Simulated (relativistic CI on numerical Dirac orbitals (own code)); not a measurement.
# Cf59+: q coefficients and field-shift factors

Calculated at this level of theory: Dirac-Coulomb-Breit CI, orbitals from a KLI potential per configuration, derivatives by finite differences, unscaled Slater integrals, QED left out (own radial code, finite nucleus).

Configuration list (outside the closed core [Ar] 3d10): 4s2.4p6.4d3, 4s2.4p6.4d2.4f, 4s2.4p5.4d4, 4s2.4p6.4d.4f2, 4s.4p6.4d4, 4p6.4d5, 4s2.4p6.4d.4f.5s, 4s2.4p6.4d2.5s. Levels of other configurations are missing.

With x = (α/α₀)² − 1 an excitation energy changes as ω = ω₀ + qx; K = 2q/ω₀ is the relative enhancement. Terms are leading LS components, so labels can repeat. The field-shift factor is F = δν/δ⟨r²⟩ for the transition from the lowest level.

Lowest level 4s2.4p6.4d3 2D_3/2.

| Level | ω₀ (cm⁻¹) | q (cm⁻¹) | K | F (GHz/fm²) |
| --- | --- | --- | --- | --- |
| 4s2.4p6.4d3 4F_5/2 | 613357 | 681600 | 2.22 | 73.7 |
| 4s2.4p6.4d3 4P_3/2 | 639061 | 679800 | 2.13 | 72.8 |
| 4s2.4p6.4d3 4P_1/2 | 666143 | 680800 | 2.04 | 71.6 |
| 4s2.4p6.4d3 2H_9/2 | 666553 | 676800 | 2.03 | 76 |
| 4s2.4p6.4d3 2G_7/2 | 667597 | 682300 | 2.04 | 74.2 |
| 4s2.4p6.4d3 2D_5/2 | 782912 | 691000 | 1.77 | 74.6 |
| 4s2.4p6.4d3 4F_7/2 | 1268335 | 1.361e+06 | 2.15 | 148 |
| 4s2.4p6.4d3 4F_9/2 | 1296186 | 1.363e+06 | 2.1 | 150 |
| 4s2.4p6.4d3 4P_3/2 | 1312738 | 1.365e+06 | 2.08 | 145 |
| 4s2.4p6.4d3 2P_1/2 | 1328363 | 1.365e+06 | 2.06 | 146 |
| 4s2.4p6.4d3 4P_5/2 | 1330123 | 1.361e+06 | 2.05 | 143 |
| 4s2.4p6.4d3 2H_11/2 | 1343968 | 1.359e+06 | 2.02 | 152 |
| 4s2.4p6.4d3 2F_7/2 | 1381230 | 1.361e+06 | 1.97 | 147 |

At this charge energies of transitions that change n are usually good to better than 1 %, and those within a shell (Δn = 0) to a few per cent.
